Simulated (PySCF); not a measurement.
Computed IR spectrum (relative IR intensity) of a molecule C2H4N2OSi. The structure is a stationary point at B3LYP-D3(BJ)/def2-SVP. The values are those of a single conformer. Level of theory: B3LYP-D3(BJ)/def2-SVP in PySCF. Frequencies are harmonic and unscaled.

```tsv
ν (cm⁻¹)	relative intensity
282	4.4
701	16
706	10
752	15
943	16
949	66
959	15
1106	9.2
1335	56
1393	15
1715	100
2270	6.6
2285	39
2352	27
3119	2.9
```

Task: Pick the molecule that these values belong to.
A. N#C/C=N/[SiH2]O
B. O[Si@H]1C=NC=N1
C. N#C/N=C\[SiH2]O
D. N#C/N=C/O[SiH3]

Result: D, N#C/N=C/O[SiH3]
